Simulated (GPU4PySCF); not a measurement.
C12H12Cr, neutral, multiplicity 1. Atoms are numbered in the order given.

```xyz
25

Cr     0.0000     0.0000     0.0000
C     -0.7073     1.2251     1.6045
C     -1.4146     0.0000     1.6045
C     -0.7073    -1.2251     1.6045
C      0.7073    -1.2251     1.6045
C      1.4146     0.0000     1.6045
C      0.7073     1.2251     1.6045
H     -1.2491     2.1634     1.5522
H     -2.4981     0.0000     1.5522
H     -1.2491    -2.1634     1.5522
H      1.2491    -2.1634     1.5522
H      2.4981     0.0000     1.5522
H      1.2491     2.1634     1.5522
C      0.7073    -1.2251    -1.6045
C     -0.7073    -1.2251    -1.6045
C     -1.4146     0.0000    -1.6045
C     -0.7073     1.2251    -1.6045
C      0.7073     1.2251    -1.6045
C      1.4146     0.0000    -1.6045
H      1.2491    -2.1634    -1.5522
H     -1.2491    -2.1634    -1.5522
H     -2.4981     0.0000    -1.5522
H     -1.2491     2.1634    -1.5522
H      1.2491     2.1634    -1.5522
H      2.4981     0.0000    -1.5522
```

Geometry optimised at r2SCAN-D4/def2-TZVP. The multiplicity is an assumed one; other spin states were not compared. The isomer is the one that the SMILES or the coordinates give; other isomers of the formula were not compared.

Calculation: PBE/def2-TZVPD run with GPU4PySCF.

Mulliken values depend strongly on the basis, most of all with diffuse functions as here. Atomic charges (e):

```tsv
atom	Mulliken	meta-Löwdin	IAO
Cr1	-0.79	0.55	0.63
C2	-0.23	-0.17	-0.21
C3	-0.23	-0.17	-0.21
C4	-0.23	-0.17	-0.21
C5	-0.23	-0.17	-0.21
C6	-0.23	-0.17	-0.21
C7	-0.23	-0.17	-0.21
H8	0.29	0.12	0.15
H9	0.29	0.12	0.15
H10	0.29	0.12	0.15
H11	0.29	0.12	0.15
H12	0.29	0.12	0.15
H13	0.29	0.12	0.15
C14	-0.23	-0.17	-0.21
C15	-0.23	-0.17	-0.21
C16	-0.23	-0.17	-0.21
C17	-0.23	-0.17	-0.21
C18	-0.23	-0.17	-0.21
C19	-0.23	-0.17	-0.21
H20	0.29	0.12	0.15
H21	0.29	0.12	0.15
H22	0.29	0.12	0.15
H23	0.29	0.12	0.15
H24	0.29	0.12	0.15
H25	0.29	0.12	0.15
```
